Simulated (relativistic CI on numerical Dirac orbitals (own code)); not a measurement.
Calculated levels, Pa¹⁸⁺

Calculated at this level of theory: Dirac-Coulomb-Breit CI, KLI orbitals optimised for each configuration, model QED (radiative potential, 1s self-energy scaled to tabulated hydrogen-like ionisation energies), unscaled Slater integrals (own radial code, finite nucleus).

Configuration list (outside the closed core [Kr] 4d10 4f14): 5s2.5p6.5d5, 5s2.5p6.5d4.5f, 5s2.5p5.5d6, 5s2.5p6.5d4.6s, 5s.5p6.5d6, 5s2.5p6.5d4.6p, 5s2.5p6.5d3.5f.6s, 5s2.5p6.5d3.6s.6p, 5s2.5p6.5d4.7s, 5s2.5p6.5d3.6s2, 5s2.5p6.5d2.5f.6s2, 5s2.5p6.5d2.6s2.6p, 5s2.5p6.5d2.6s2.7s, 5p6.5d7, 5p5.5d8. Double excitations out of closed p, d and f shells are left out; levels of such configurations are missing from the list, as are those of other unlisted configurations, and high levels can miss mixing partners.

The lowest level is 5s2.5p6.5d5 4P_5/2, with 30 % of that term; Hund's rules for 5s2.5p6.5d5 give 6S with J = 5/2, of which the calculation keeps J, while another term leads.

```
No.  Configuration  Term     J  E (cm⁻¹)    %  Landé g
  1    5s2.5p6.5d5    4P   5/2         0   30    1.434
  2    5s2.5p6.5d5    6S   5/2     49860   38    1.315
  3    5s2.5p6.5d5    4G   7/2     72999   38    1.159
  4    5s2.5p6.5d5    4D   3/2     74593   41    1.218
  5    5s2.5p6.5d5    4G  11/2     77887   40    1.128
  6    5s2.5p6.5d5    4G   9/2     84707   39    1.149
  7    5s2.5p6.5d5    4D   5/2     88488   35    1.146
  8    5s2.5p6.5d5    4P   1/2     91710   50    1.831
  9    5s2.5p6.5d5    2F   7/2     98896   38    1.099
 10    5s2.5p6.5d5    2D   3/2    121967   55    0.790
 11    5s2.5p6.5d5    2D   5/2    122287   32    1.252
 12    5s2.5p6.5d5    4D   7/2    135476   52    1.218
 13    5s2.5p6.5d5    2I  11/2    139033   53    1.082
 14    5s2.5p6.5d5    4G   9/2    142172   54    1.148
 15    5s2.5p6.5d5    4D   1/2    145411   75    0.566
 16    5s2.5p6.5d5    4P   3/2    149496   53    1.194
 17    5s2.5p6.5d5    2I  13/2    150205  100    1.075
 18    5s2.5p6.5d5    2F   5/2    152735   41    1.021
 19    5s2.5p6.5d5    2H   9/2    164168   52    1.109
 20    5s2.5p6.5d5    2G   7/2    167774   61    0.991
 21    5s2.5p6.5d5    4F   5/2    169573   61    1.046
 22    5s2.5p6.5d5    2D   3/2    173667   88    0.833
 23    5s2.5p6.5d5    2S   1/2    181485   36    1.821
 24    5s2.5p6.5d5    2G   7/2    182546   42    1.050
 25    5s2.5p6.5d5    2G   9/2    197292   72    1.108
 26    5s2.5p6.5d5    4P   5/2    205637   35    1.250
 27    5s2.5p6.5d5    4F   7/2    222269   32    1.194
 28    5s2.5p6.5d5    2P   3/2    224032   59    1.137
 29    5s2.5p6.5d5    2D   5/2    227054   68    1.139
 30    5s2.5p6.5d5    2H  11/2    227937   59    1.071
 31    5s2.5p6.5d5    2D   3/2    229043   24    1.000
 32    5s2.5p6.5d5    2G   9/2    241081   64    1.115
 33    5s2.5p6.5d5    2D   5/2    248328   67    1.115
 34    5s2.5p6.5d5    2G   7/2    253803   61    0.993
 35    5s2.5p6.5d5    2P   1/2    270276   64    1.111
 36    5s2.5p6.5d5    2D   3/2    297052   76    0.881
 37    5s2.5p6.5d5    2D   5/2    311474   51    1.155
 38     5d4(3P).6s    4P   1/2    759238   44    2.374
 39    5p5.5d6(5D)   6F°  11/2    802796   53    1.346
 40     5d4(5D).6s    6D   3/2    810968   61    1.762
 41    5p5.5d6(3P)   4P°   5/2    818325   33    1.334
 42    5p5.5d6(3P)   4D°   7/2    818610   38    1.335
 43     5d4(5D).6s    4D   1/2    824625   38    1.158
 44    5p5.5d6(3F)   4F°   9/2    825344   41    1.327
 45     5d4(5D).6s    6D   5/2    833339   56    1.478
```

Energies count from the lowest computed level; ° marks odd parity. Percentages are summed over parent terms; the parents shown are those of the largest component, closed shells are left out there.

The mean weight of the leading LS term, summed over parents, in these 45 levels is 51 %, and that of the leading jj configuration (from the same eigenvectors) 89 %, so jj coupling describes them better and the LS labels are nominal.

At this charge energies of transitions that change n are usually good to better than 1 %, and those within a shell (Δn = 0) to a few per cent. Terms inside the open d or f shell come out 10 to 20 % too wide with unscaled integrals.

LS names give the leading component of a level, which can be under half, so a name can repeat, a term be missing and a line seem to break the LS rules.

Timing: the calculation behind this took 1.3 s (wall time) on one thread of Intel Xeon 6975P-C (Granite Rapids). The host was shared with other jobs.
